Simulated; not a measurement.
Harmonic frequencies (cm⁻¹) at PBE0-D4/def2-TZVP from the program: 40, 49, 70, 95, 157, 159, 179, 293, 508, 528, 556, 613, 631, 705, 710, 746, 1047, 1159, 1216, 1218, 1241, 1355, 1439, 1442, 1442, 1444, 1462, 2956, 3026, 3031, 3032, 3095, 3101, 3123, 3126, 3875.

Each molecule was computed in one conformer, which needn't be the lowest.

Question: Which molecule is it?
A. `[CH3][Al]([CH3])[CH2]O`
B. `C[CH2][Al]([CH3])[OH]`
C. `CO[CH2][AlH][CH3]`
D. `CC(C)=[O+][AlH3-]`

Answer: A.

Wall times of runs on species here: PBE0-D4/def2-TZVP vibrational analysis (4 runs), 2.3 to 4.5 min each. They ran on 4 threads of Arm Neoverse V2 or Intel Xeon Platinum 8259CL (where recorded). Some shared hosts; development build.
